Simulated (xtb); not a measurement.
Intended: O₄Ru, charge +1, doublet, geometry from GFN2-xTB (such geometries of metal compounds can be far from the true shape) (the multiplicity is a formal guess), atoms displaced at random by about 0.06 Å a coordinate, GFN2-xTB (xtb 6.7.1).

xtb was given this input:
```
$ xtb mol.xyz --gfn 2 --chrg 1 --uhf 1 --opt --alpb aceonitrile --json

# file mol.xyz
5

Ru     0.06690155     0.04027641     0.00319421
O      1.21584372     0.66690769    -0.86614681
O      0.76373516    -0.90375194     1.18095642
O     -0.96003778    -0.88644663    -0.85697841
O     -1.01509891     1.09990822     0.57244345
```

It wrote (shortened):

```
   ID    Z sym.   atoms
    1   44 Ru     1
    2    8 O      2-5

           -------------------------------------------------
          |                Calculation Setup                |
           -------------------------------------------------

########################################################################
[ERROR] Program stopped due to fatal error
-2- Could not setup defaults
-1- solv_model_loadInternalParam: solvent: 'aceonitrile' is not parametrized
########################################################################
```

Q: Diagnose this run.

A: The solvent name is misspelt. The program stops before any SCF cycle: `-1- solv_model_loadInternalParam: solvent: 'aceonitrile' is not parametrized`. Mend: a solvent from the ALPB list, or none as in the mended run.
```diff
-$ xtb mol.xyz --gfn 2 --chrg 1 --uhf 1 --opt --alpb aceonitrile --json
+$ xtb mol.xyz --gfn 2 --chrg 1 --uhf 1 --opt --json
```
The mended run converges to -18.51945 Eh.
